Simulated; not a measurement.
Several starts with the same atoms were relaxed. ClH5O2Si2, drawn as O[Si@H](Cl)O[SiH3]. Multiplicity 1 throughout.

Atoms are numbered as in this geometry, which each start damages in one way:

```xyz
10

O      2.4022     0.8486    -0.5527
Si     1.0009    -0.0128    -0.0635
Cl     1.2389    -2.0358    -0.5613
O     -0.3682     0.6357    -0.8836
Si    -1.7561     0.1024    -0.0160
H      3.1321     0.4738     0.0018
H      0.8613     0.1208     1.3974
H     -2.9634     0.6034    -0.6889
H     -1.7342     0.6319     1.3571
H     -1.8134    -1.3681     0.0096
```
Charge 0, spin multiplicity 1.

Calculation: PBE0/def2-TZVP, restricted.

```csv
,start,first stationary point,final structure,point group,ΔE (kcal/mol)
A,all coordinates scaled by 1.40,minimum,same bonds,C1,0.0
B,bond Si5-H10 stretched by 1.4 A,very flat minimum,same bonds,C1,0.0
C,all coordinates scaled by 1.20,minimum,same bonds,C1,0.2
D,positions of O1 and Si2 exchanged,minimum,"lost O–H, Si–O, Si–H; formed O–O, O–H, Si–H (bonds: 1 Cl–Si, 1 H–O, 4 H–Si, 1 O–O, 2 O–Si)",C1,171.0
```

ΔE is the electronic energy of the final structure above the lowest one found. Bonds are judged by distance (1.2 times the sum of covalent radii, 1.32 for bridging hydrogen, 1.5 where pieces are held stiffly; atoms across a flat four-ring of two O, N, S or halogen bridges, and doubly bridged s-block atoms, are not joined). A few starts can't show that the lowest structure is among them.
